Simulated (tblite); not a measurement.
Run record: tight-binding relaxation, `CC#C[Si@@H]([AsH2])CCC`.

Computed with GFN2-xTB geometry optimisation, gas phase (tblite 0.8.0). Start geometry: from a force field or distance geometry. The input is one job of a driver script: a line of settings, then coordinates in Å.

Command:
```bash
OMP_NUM_THREADS=1 python probes_run.py task.json out
```

Input:
```
{"job": {"kind": "relax", "xc": "GFN2-xTB", "basis": "xTB"}, "charge": 0, "multiplicity": 1}
C      4.370100     0.580400     0.307300
C      2.989000     0.275300    -0.115500
C      1.876400     0.009300    -0.443100
Si     0.169500    -0.370400    -0.965500
As    -0.120200    -2.682400    -0.930900
C     -1.038500     0.422700     0.232700
C     -2.478400     0.200400    -0.215100
C     -3.453900     0.863900     0.755600
H      4.882800     1.129900    -0.504200
H      4.903200    -0.359600     0.526800
H      4.333800     1.210400     1.220100
H     -0.065200     0.135300    -2.312200
H      1.244500    -2.912200    -1.647600
H      0.524800    -2.802700     0.480600
H     -0.817500     1.520400     0.275800
H     -0.875000    -0.012000     1.256300
H     -2.694900    -0.889200    -0.246200
H     -2.631000     0.618500    -1.227100
H     -4.500200     0.682500     0.410700
H     -3.341800     0.434700     1.777200
H     -3.286400     1.961700     0.794000
```

Output:
```
step      E/eV     max force
  0    -639.36110    2.741
  1    -639.39571    4.451
  2    -639.52255    0.671
  3    -639.54315    0.393
  4    -639.55716    0.269
  5    -639.56345    0.256
  6    -639.56998    0.182
  7    -639.57282    0.124
  8    -639.57434    0.079
  9    -639.57531    0.078
... (98 lines left out)
108    -639.59223    0.010
109    -639.59225    0.013
110    -639.59229    0.020
111    -639.59232    0.018
112    -639.59235    0.013
113    -639.59237    0.013
114    -639.59239    0.013
115    -639.59242    0.018
116    -639.59245    0.016
117    -639.59248    0.009
```

«max force» is the largest atomic force in eV/Å.

Task: From which step on does the largest force stay under 0.1 eV/Å, and how much energy is left to gain from there?

Result: From step 8 (0.079 eV/Å), 18.1 meV above the end.

In short: energy lowered by 5.3 kcal/mol over 117 steps; largest atomic force 0.009 eV/Å at the end.

Task: How long does this job take on Intel Xeon at 2.50 GHz, one thread, no GPU (shared host)?

Result: About 3.4 s.
Labels such as C1 count atoms from 1, the log's own numbers from 0.
